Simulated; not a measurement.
`CC[Se][SiH3]` + `[AlH2][NH][SiH3]` → `[AlH2][N]([SiH3])[SiH3]` + `CC[SeH]`  (ligand exchange at the Si–Se bond)

Isolated molecules relaxed with PBE0-D4/def2-TZVP; ΔE leaves out vibrations. CCSD(T)/CBS adds triple-zeta CCSD(T) − MP2 to the extrapolated MP2 energy (def2 sets, frozen cores). DFT in def2-TZVPP. B3LYP here is the variant with VWN-RPA as its local correlation; programs differ in this. For Se outer-core shells are correlated without core-valence functions, which leaves a few kJ/mol of doubt a bond. Scalar relativity is left out up to krypton. One conformer a species, not always the lowest.

```tsv
level	ΔE (kJ/mol)	difference from CCSD(T)/CBS
CAM-B3LYP-D4	3.3	-3.6
ωB97M-V	4.8	-2.1
revPBE	20.6	13.7
BLYP	14.0	7.1
r2SCAN	10.6	3.7
B3LYP	11.4	4.5
r2SCAN0	10.0	3.1
CCSD(T)/def2-SVP	0.2	-6.7
MP2/CBS(def2)	9.3	2.4
CCSD/CBS(def2)	6.8	-0.1
CCSD(T)/CBS	6.9	0
```

Largest T1 diagnostic among the species: 0.012.

From BLYP to BHLYP (50 % exact exchange), in def2-TZVPP and without D4, ΔE moves by −6.4 kJ/mol. Leaving LDA and LC-ωPBE aside and taking each functional with its dispersion term where it has one, the values, not all of them listed here, spread over 10.8 kJ/mol, from BHLYP-D4 to PBE-D4. LDA lies −8.6 kJ/mol from PBE without D4.

CCSD(T)/CBS has its own doubt, a few kJ/mol and more with outer-core shells, so smaller differences from it don't rank the levels.

Wall times of runs on species here (9 to 12 atoms): PBE-D4/def2-TZVPP single point (4 runs), 1.7 to 3.4 s each; PBE0-D4/def2-TZVP vibrational analysis (4 runs), 86 s to 3.2 min each. They ran on 2 to 4 threads of Arm Neoverse V1 or Intel Xeon 6975P-C (where recorded). Some hosts were shared, so the times are rough. The program was a development build.
